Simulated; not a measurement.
Values are calculated unless marked as measured or tabulated.
Problem. Coulomb parameter of the 5d shell of the iridium ion Ir3+ in the model configuration [Xe] 4f14 5d5 6s1, as a second difference U = [E(n + 0.25) + E(n - 0.25) - 2 E(n)] / (0.25)^2 with all orbitals relaxed. "Bare": the charge of the atom changes with n. "Screened": the 6s shell takes up the change at fixed total charge, which measures U(5d,5d) + U(6s,6s) - 2 U(5d,6s). Level of theory: scalar-relativistic Kohn-Sham, BLYP, spin-unpolarised, spherical densities, finite nucleus; Fermi nuclear charge, rms radius 5.4032 fm (a radial shooting solver on a logarithmic mesh with Libxc functionals). Estimate both.

Solution. U(bare) = 13.300 eV, U(screened by 6s) = 1.327 eV, against the Slater integral F0(5d,5d) = 16.207 eV with frozen orbitals.

Run times: 5 timed runs behind this took 0.16 s of wall time each, on one thread (processor not recorded).
